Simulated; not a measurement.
C₂H₄CuN⁺, that is Cu(CNMe)H with one electron fewer. Total charge 1; doublet. Geometry PBE0-D4/def2-SVP, that of the neutral singlet; atoms count from 1.

```xyz
8

Cu   -1.0569   -2.5644    0.0006
C    -0.3477   -0.8479    0.0023
N     0.0950    0.2311   -0.0039
C     0.6310    1.5302    0.0004
H     0.1158    2.1466    0.7515
H     0.5039    1.9927   -0.9893
H     1.7031    1.4934    0.2424
H    -1.6442   -3.9818   -0.0040
```

(1) Estimate the Mulliken populations from the PBE0/def2-TZVP orbitals of the program.

(2) Where does the spin sit?

(3) And the Mayer bond orders between heavy atoms (over 0.3)?

## Answers

(1) 
```json
{"atom": "Cu1", "charge (e)": "0.29", "spin (α − β)": "0.79", "d electrons": "9.63"}
{"atom": "C2", "charge (e)": "-0.09", "spin (α − β)": "-0.06", "d electrons": "–"}
{"atom": "N3", "charge (e)": "0.16", "spin (α − β)": "0.00", "d electrons": "–"}
{"atom": "C4", "charge (e)": "-0.27", "spin (α − β)": "0.00", "d electrons": "–"}
{"atom": "H5", "charge (e)": "0.21", "spin (α − β)": "0.00", "d electrons": "–"}
{"atom": "H6", "charge (e)": "0.21", "spin (α − β)": "0.00", "d electrons": "–"}
{"atom": "H7", "charge (e)": "0.21", "spin (α − β)": "0.00", "d electrons": "–"}
{"atom": "H8", "charge (e)": "0.28", "spin (α − β)": "0.28", "d electrons": "–"}
```
Mulliken values depend strongly on the basis.

(2) Summed by element: Cu 0.79, C -0.07, N 0.00, H 0.28, of 1 unpaired in all. Largest on single atoms: Cu1 0.79, H8 0.28, C2 -0.06.

(3) Cu1–C2 0.64 (1.86 Å); C2–N3 2.48 (1.17 Å); N3–C4 0.90 (1.41 Å).
